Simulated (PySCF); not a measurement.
C₆ coefficients of unlike pairs at PBE

Calculated with PySCF 2.14 from the dipole response of each species, C₆(A,B) = (3/π) ∫ α_A(iu) α_B(iu) du, in atomic units, from isotropic polarisabilities. For ions this is the dispersion term alone; charge-induced terms of lower order in 1/R come first.

| species | configuration | basis | relativity | α (bohr³) | C₆ (like pair) |
| --- | --- | --- | --- | --- | --- |
| Be⁺ | [He] 2s1 (2S) | dyall-acv3z (15s9p4d2f) | none | 21.53 | 57.33 |
| Au³⁺ | [Xe] 4f14 5d8 (3F) | def2-QZVPPD with the def2 core potential (60 electrons) (7s5p4d4f2g) | core potential | 6.047 | 34.89 |
| Ra | [Rn] 7s2 (1S) | aug-cc-pVDZ-X2C (9s8p6d1f) | spin-free X2C | 239.7 | 4693 |
| F³⁺ | [He] 2s2 2p2 (3P) | dyall-av3z (15s9p3d2f) | spin-free X2C | 0.9373 | 0.8466 |

Problem. Estimate C₆ for Ra with Au³⁺.

Solution. The integral gives 242.9. The combination rule 2 C_A C_B / (C_A α_B/α_A + C_B α_A/α_B) gives 218.1 and the geometric mean 404.7.

No spin-orbit coupling is included.

The other pairs:

```csv
pair,C₆
"Au³⁺, Be⁺",29.48
"F³⁺, Au³⁺",5.423
"Ra, Be⁺",510.5
"F³⁺, Be⁺",4.547
"F³⁺, Ra",37.47
```
